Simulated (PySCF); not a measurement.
# Electron correlation in In (indium, neutral)

[Kr] 4d10 5s2 6s1, 2S determinant (an excited configuration). Computed with PySCF 2.14 in aug-cc-pVTZ-DK3, with the spin-free X2C one-electron Hamiltonian (Gaussian nucleus). Frozen: [Kr] 4d10; 3 electrons correlated.

| level | correlation energy (mhartree) |
| --- | --- |
| CCSD | -38.46 |
| (T) | -0.67 |
| CCSD(T) | -39.13 |

Diagnostics: T1 = 0.015, D1 = 0.0370, largest double amplitude 0.082.

The outer electron is Rydberg-like, and this basis confines it to a smaller radius and binds it less than a complete one would.

Cost of the coupled-cluster step: of the order of 4 core-seconds, for 3 correlated electrons.

Iterations:

```
CC2 = 0
CCSD nocc = (np.int64(2), np.int64(1)), nmo = (45, 45)
frozen orbitals [[0, 1, 2, 3, 4, 5, 6, 7, 8, 9, 10, 11, 12, 13, 14, 15, 16, 17, 18, 19, 20, 21, 22], [0, 1, 2, 3, 4, 5, 6, 7, 8, 9, 10, 11, 12, 13, 14, 15, 16, 17, 18, 19, 20, 21, 22]]
max_cycle = 100
direct = 0
conv_tol = 1e-08
conv_tol_normt = 1e-06
diis_space = 8
diis_start_cycle = 0
Init t2, MP2 energy = -0.0281881075198657
Init E_corr(UCCSD) = -0.0281881075285452
cycle = 1  E_corr(UCCSD) = -0.0346915780704212  dE = -0.00650347054  norm(t1,t2) = 0.0520238
cycle = 2  E_corr(UCCSD) = -0.0369156559259731  dE = -0.00222407786  norm(t1,t2) = 0.0217623
cycle = 3  E_corr(UCCSD) = -0.0384608358461226  dE = -0.00154517992  norm(t1,t2) = 0.00970707
cycle = 4  E_corr(UCCSD) = -0.0384455394843605  dE = 1.52963618e-05  norm(t1,t2) = 0.00127106
cycle = 5  E_corr(UCCSD) = -0.0384611447615663  dE = -1.56052772e-05  norm(t1,t2) = 0.000369565
cycle = 6  E_corr(UCCSD) = -0.0384538630950103  dE = 7.28166656e-06  norm(t1,t2) = 0.000141683
cycle = 7  E_corr(UCCSD) = -0.0384581742055001  dE = -4.31111049e-06  norm(t1,t2) = 4.4139e-05
cycle = 8  E_corr(UCCSD) = -0.0384570004323399  dE = 1.17377316e-06  norm(t1,t2) = 1.55664e-05
cycle = 9  E_corr(UCCSD) = -0.0384569889230836  dE = 1.15092563e-08  norm(t1,t2) = 1.27808e-05
cycle = 10  E_corr(UCCSD) = -0.0384569523219101  dE = 3.66011735e-08  norm(t1,t2) = 1.90996e-05
cycle = 11  E_corr(UCCSD) = -0.0384569565656226  dE = -4.24371255e-09  norm(t1,t2) = 1.80944e-06
cycle = 12  E_corr(UCCSD) = -0.0384569634335927  dE = -6.8679701e-09  norm(t1,t2) = 4.82563e-07
UCCSD converged
E(UCCSD) = -5877.970414974973  E_corr = -0.03845696343359272
UCCSD(T) correction = -0.000667319823264743
```
